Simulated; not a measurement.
Harmonic frequencies (cm⁻¹) at PBE0-D4/def2-TZVP from the program: 180, 217, 248, 342, 441, 474, 508, 527, 583, 749, 784, 848, 972, 977, 996, 1069, 1113, 1195, 1263, 1338, 1929, 1961, 2251, 2567, 2646, 2670, 3185.

**Question.** Which molecule is it?
A. `[BH2][GaH][SiH2]C`
B. `C[SiH](Cl)[Al]([F])[Cl]`
C. `FCC1CO1`
D. `B[CH](B)[AlH2]`

**Answer.** D.

Wall-clock times of runs on species here: PBE0-D4/def2-TZVP vibrational analysis (4 runs), 1.7 to 4.1 min each. They ran on 2 to 4 threads of various Arm Neoverse and Intel Xeon processors. Shared hosts; development build.
